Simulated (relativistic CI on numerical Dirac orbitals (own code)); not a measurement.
**Line list: Electric-dipole lines, Bh79+**

Computed by Dirac-Coulomb-Breit CI, KLI orbitals optimised for each configuration, model QED (radiative potential, 1s self-energy scaled to tabulated hydrogen-like ionisation energies), unscaled Slater integrals (own radial code, finite nucleus).

Configurations in the expansion (outside the closed core [Ne] 3s2): 3p6.3d10, 3p6.3d9.4s, 3p6.3d9.4p, 3p6.3d9.4d, 3p5.3d10.4s, 3p6.3d9.4f, 3p6.3d8.4s2, 3p5.3d10.4p, 3p6.3d8.4s.4p, 3p5.3d10.4d, 3p6.3d8.4s.4d, 3p6.3d9.5s, 3p6.3d8.4p2, 3p5.3d9.4s2, 3p5.3d10.4f, 3p6.3d9.5p. Levels of other configurations are missing.

```tsv
λ vac (nm)	Lower	Upper	A (s⁻¹)	log gf	S velocity/length
0.20526	3p6.3d10 1S_0 [1]	3p5.3d10.4d 1P°_1 [69]	7.07e+14	0.13	0.98
0.21772	3p6.3d10 1S_0 [1]	3p6.3d9.4f 1P°_1 [59]	2.08e+15	0.65	0.96
0.23114	3p6.3d10 1S_0 [1]	3p6.3d9.4f 1P°_1 [47]	1.73e+15	0.62	0.96
0.26354	3p6.3d9.4s 3D_3 [2]	3p5.3d9.4s2 3F°_4 [171]	9.04e+13	-0.07	0.97
0.63747	3p6.3d9.4p 3F°_4 [10]	3p6.3d9.5s 3D_3 [80]	4.68e+13	0.30	1.00
1.1837	3p6.3d9.4p 3P°_2 [4]	3p5.3d10.4p 3P_1 [21]	2.55e+13	0.21	0.97
1.1909	3p6.3d9.4p 3F°_3 [5]	3p5.3d10.4p 3D_2 [20]	1.23e+13	0.12	0.96
1.2004	3p6.3d9.4s 1D_2 [3]	3p5.3d10.4s 1P°_1 [15]	1.45e+13	-0.03	0.96
1.2044	3p6.3d9.4s 3D_3 [2]	3p5.3d10.4s 3P°_2 [14]	1.03e+13	0.05	0.96
1.2078	3p6.3d9.4p 3P°_2 [4]	3p6.3d9.4d 3F_3 [19]	8.17e+12	0.10	1.02
1.2093	3p6.3d9.4p 3F°_3 [5]	3p6.3d9.4d 3F_3 [19]	1.04e+13	0.20	0.99
1.2166	3p6.3d9.4p 3F°_2 [8]	3p6.3d9.4d 3G_3 [32]	1.83e+13	0.45	1.03
1.2179	3p6.3d9.4p 3F°_3 [5]	3p6.3d9.4d 3G_4 [18]	1.81e+13	0.56	1.03
1.2940	3p6.3d9.4s 3D_3 [2]	3p6.3d9.4p 3D°_3 [13]	8.98e+12	0.20	0.98
1.2989	3p6.3d9.4s 1D_2 [3]	3p6.3d9.4p 3D°_3 [13]	7.01e+12	0.09	1.01
1.3055	3p6.3d9.4s 3D_2 [7]	3p6.3d9.4p 3F°_3 [23]	1.57e+13	0.45	1.02
1.3061	3p6.3d9.4s 3D_3 [2]	3p6.3d9.4p 3F°_4 [10]	1.56e+13	0.56	1.02
1.3105	3p5.3d10.4s 3P°_2 [14]	3p5.3d10.4p 3D_3 [52]	1.54e+13	0.44	1.00
1.3107	3p6.3d9.4s 1D_2 [3]	3p6.3d9.4p 1D°_2 [11]	1.08e+13	0.14	0.98
3.0887	3p6.3d9.4p 3F°_4 [10]	3p6.3d9.4d 3G_5 [27]	1.52e+12	0.38	1.06
```

Terms are leading LS components. Brackets give the number of a level in order of energy, since labels repeat. The list gives strong lines, with weight on those to low levels, among the lowest 200 of 465 levels, so that lines to higher ones, which can be the strongest, are missing. Levels whose partners in the same complex of configurations lie outside the list can be far off, and so can their lines. Rates are taken at the computed energies, electric ones in the length gauge. A velocity-to-length ratio far from 1 marks an uncertain rate.

At this charge energies of transitions that change n are usually good to better than 1 %, and those within a shell (Δn = 0) to a few per cent.

LS names give the leading component of a level, which can be under half, so a name can repeat, a term be missing and a line seem to break the LS rules.

Cost: the calculation behind this took 1.5 s (wall time) on one thread (processor not recorded).
